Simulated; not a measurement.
Reactions of FGeH2N, SMILES `[NH2][Ge][F]`.

Isolated molecules relaxed with PBE0-D4/def2-TZVP; ΔE leaves out vibrations. CCSD(T)/CBS is the MP2 limit (def2-TZVPP, def2-QZVPP) plus CCSD(T) − MP2 in def2-TZVPP, frozen cores. This one scheme is used for every species. DFT in def2-TZVPP. Elements past krypton have def2 core potentials. For Ge, Sn outer-core shells are correlated without core-valence functions, which leaves a few kJ/mol of doubt a bond. Scalar relativity is left out up to krypton. One conformer a species, not always the lowest.

```
                                                          reaction  HF/CBS(def2) (eV)  PBE-D4 (eV)  CCSD(T)/CBS(def2) (eV)
                          `[NH2][Ge][F]` + H₂ → `[NH2][GeH]` + H–F               1.04         1.13                    1.06
`[NH2][Ge][F]` + `S[SiH2][SnH3]` → `[F][Ge][SH]` + `N[SiH2][SnH3]`              -0.10        -0.07                   -0.03
                      `[NH2][Ge][F]` + HCl → `[NH2][Ge][Cl]` + H–F              -0.04        -0.13                   -0.15
                      `[NH2][Ge][F]` + CH₃SH → `C[S][Ge][F]` + NH₃              -0.09        -0.39                   -0.26
```

Largest T1 diagnostic: 0.015, for `[NH2][GeH]`.

Wall-clock times of runs on species here (2 to 10 atoms): PBE0-D4/def2-TZVPP single point (12 runs), 0.05 to 4.3 s each; PBE0-D4/def2-TZVP vibrational analysis (12 runs), 0.15 s to 3.2 min each. They ran on 2 to 4 threads of various AMD EPYC, Arm Neoverse and Intel Xeon processors (where recorded). Some hosts were shared with other jobs. The program was a development build.
